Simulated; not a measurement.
Results of a calculation; reference values are marked as such.
All-electron atom: Rn21+ in [Kr] 4d10 4f14 5s2 5p3.

Code: a radial shooting solver on a logarithmic mesh with Libxc functionals. Model: Dirac Kohn-Sham, relativistic LDA (MacDonald-Vosko exchange, VWN5 correlation), spin-unpolarised, spherical densities, finite nucleus; open shells fill j = l - 1/2 first; Fermi nuclear charge, rms radius 5.6915 fm.

Energy parts (eV):
| part | energy |
|---|---|
| total | -636247.19 |
| kinetic | 751143.81 |
| electron-nucleus | -1587439.86 |
| Hartree | 209292.04 |
| exchange-correlation | -9243.18 |

Orbitals (lengths in bohr, moments of r in powers of bohr):
| orbital | occ. | eigenvalue (eV) | <1/r> | <r^2> |
|---|---|---|---|---|
| 1s1/2 | 2 | -98122.65 | 108.6 | 0.0003185 |
| 2s1/2 | 2 | -18281.71 | 27.10 | 0.004737 |
| 2p1/2 | 2 | -17629.77 | 27.06 | 0.003304 |
| 2p3/2 | 4 | -14918.58 | 21.02 | 0.004474 |
| 3s1/2 | 2 | -4853.321 | 9.935 | 0.03057 |
| 3p1/2 | 2 | -4553.953 | 9.852 | 0.02760 |
| 3p3/2 | 4 | -3938.898 | 8.261 | 0.03380 |
| 3d3/2 | 4 | -3448.062 | 8.171 | 0.02554 |
| 3d5/2 | 6 | -3318.240 | 7.827 | 0.02721 |
| 4s1/2 | 2 | -1518.237 | 4.262 | 0.1433 |
| 4p1/2 | 2 | -1385.215 | 4.159 | 0.1438 |
| 4p3/2 | 4 | -1228.450 | 3.609 | 0.1724 |
| 4d3/2 | 4 | -1011.295 | 3.433 | 0.1738 |
| 4d5/2 | 6 | -981.5938 | 3.313 | 0.1830 |
| 4f5/2 | 6 | -696.1025 | 3.039 | 0.1805 |
| 4f7/2 | 8 | -688.6851 | 2.995 | 0.1850 |
| 5s1/2 | 2 | -641.5581 | 1.981 | 0.5746 |
| 5p1/2 | 2 | -588.5793 | 1.898 | 0.6127 |
| 5p3/2 | 1 | -545.9792 | 1.721 | 0.7059 |
| 5d3/2 | 0 | -462.2836 | 1.583 | 0.8079 |
| 5d5/2 | 0 | -454.4818 | 1.548 | 0.8371 |
| 6s1/2 | 0 | -356.9785 | 1.143 | 1.692 |

The highest occupied level is 5p3/2 at -545.98 eV. For comparison, the ionisation energy in NIST's Atomic Spectra Database is 580 eV (theoretical). In exact Kohn-Sham theory the highest level is minus the ionisation energy, but local and semilocal functionals leave it too shallow, through self-interaction and a potential that decays too fast; potentials with the right tail come closer. The density falls to 0.001 e/bohr^3 at r = 1.65 bohr. The electron density at the nucleus is 3.699e+06 e/bohr^3. Summed over all electrons, <r^2> = 9.252 bohr^2, which gives a Langevin (diamagnetic) susceptibility term of -7.33 x 10^-6 cm^3/mol.

Beside tabulated values, note that spin-unpolarised runs miss the spin-polarisation part of the exchange energy of open shells.

Cost: the calculation behind this took 0.16 s on one thread (processor not recorded).
